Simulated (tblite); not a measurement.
C7H12OSi.
Atom-mapped SMILES: `[CH:1](=[C:2]1[CH2:3][CH2:4]1)[C@H:5]1[CH2:6][O:7][CH2:8][SiH2:9]1` (hydrogens: H10 on C1; H11, H12 on C3; H13, H14 on C4; H15 on C5; H16, H17 on C6; H18, H19 on C8; H20, H21 on Si9)

Structure optimised with GFN2-xTB, isolated species.

Give the optimised bond lengths and angles.

```tsv
bond	length (Å)	order
C1=C2	1.311	double
C2–C3	1.465	single
C3–C4	1.517	single
C1–C5	1.491	single
C5–C6	1.541	single
C6–O7	1.405	single
O7–C8	1.421	single
C8–Si9	1.918	single
C2–C4	1.464	single
C5–Si9	1.921	single
C1–H10	1.084	single
C3–H11	1.081	single
C3–H12	1.081	single
C4–H13	1.081	single
C4–H14	1.082	single
C5–H15	1.093	single
C6–H16	1.102	single
C6–H17	1.092	single
C8–H18	1.089	single
C8–H19	1.100	single
Si9–H20	1.464	single
Si9–H21	1.461	single
```

Orders are formal, as drawn. A selection of angles:
```tsv
angle	degrees
C2–C1–C5	124.0
C1–C2–C3	148.0
C1–C2–C4	149.5
C3–C2–C4	62.4
C2–C3–C4	58.8
C2–C4–C3	58.8
C1–C5–C6	112.4
C1–C5–Si9	115.2
C6–C5–Si9	101.6
C5–C6–O7	110.7
C6–O7–C8	110.2
O7–C8–Si9	105.1
C5–Si9–C8	90.9
```

Dihedral angles: C5–C1–C2–C3 0° (synperiplanar); C1–C2–C3–C4 179° (antiperiplanar); C2–C1–C5–C6 132° (anticlinal); C1–C5–C6–O7 159° (antiperiplanar); C5–C6–O7–C8 -53° (synclinal); C6–O7–C8–Si9 41° (synclinal); O7–C8–Si9–C5 -16° (synperiplanar); C1–C2–C4–C3 -179° (antiperiplanar); C1–C5–Si9–C8 -132° (anticlinal).

O7 (cyclic ether oxygen) is bent (angle 110.2°). The 6 C–C bonds span 1.311 Å (C1=C2, drawn double) to 1.541 Å (C5–C6, drawn single), a spread of 0.230 Å. The 3-membered ring C2–C3–C4 has internal angles of 58.8° to 62.4°. Of the pairs four or more bonds apart, H10···H16 is among the closest relative to their van der Waals radii: 2.41 Å, 100 % of the sum of Bondi's values. Si9 (SiH2 silicon) has angles from 90.9° to 113.6°. The 5-membered ring C5–C6–O7–C8–Si9 has internal angles of 90.9° to 110.7°; it is puckered, 0.18 Å rms from its mean plane, widest ring torsion 53°.

Point group: C1 (no symmetry element, even within 0.4 Å). Its GFN2-xTB frequencies are all real (lowest 37 cm⁻¹). The numbers are those of one conformer.

The numbers are calculated, not measured.

Wall-clock times with 21 atoms in the input: GFN2-xTB harmonic vibrations run, 1.6 s; GFN2-xTB geometry optimisation, 2.7 s. They ran on one thread of Arm Neoverse N1. The times give a sense of scale, and aren't a controlled comparison. The hosts were shared, so the times are rough.
